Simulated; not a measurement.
The numbers below are computed, except where a source is named.
Problem. These are the eigenvalues of the occupied orbitals of an atom or ion with whole-number occupations (hartree). Code: a radial shooting solver on a logarithmic mesh with Libxc functionals. Model: scalar-relativistic Kohn-Sham, LDA (Slater exchange, VWN5 correlation), spin-polarised, spherical densities, finite nucleus; Fermi nuclear charge, rms radius of each element as measured or else 0.836 A^(1/3) + 0.57 fm.

orbital  eigenvalue
1s down   -4604.969
1s up     -4604.969
2s up     -871.8224
2s down   -871.8209
2p up     -716.7754
2p down   -716.7741
3s up     -222.3618
3s down   -222.3362
3p up     -179.6363
3p down   -179.6098
3d up     -144.1943
3d down   -144.1729
4s up     -57.63586
4s down   -57.61678
4p up     -43.68646
4p down   -43.66879
4d up     -30.23148
4d down   -30.21209
4f up     -16.19449
4f down   -16.16733
5s up     -12.96951
5s down   -12.88361
5p up      -8.57863
5p down    -8.47031
5d up      -4.12208
5d down    -3.99308
6s up      -1.91342
6s down    -1.78602
6p up      -0.87957
6p down    -0.78323
7s up      -0.15530
5f up      -0.13905
7s down    -0.13885

Which element is it, and in what charge state? The configuration may be excited. Open shells, if any, are filled with parallel spins first.

Solution. Z = 95, americium, charge 0: Am in [Rn] 5f7 7s2. The list shows which subshells hold electrons but not how many an open one holds; the 1s level, -4605 hartree, gives Z - s = 96.0 by -(Z - s)^2/2, which with screening and relativity narrows Z to a few neighbours, and the depths of the outer levels then fix element, charge and occupations together.

The calculation behind this took 0.39 s of wall time on one thread (processor not recorded).
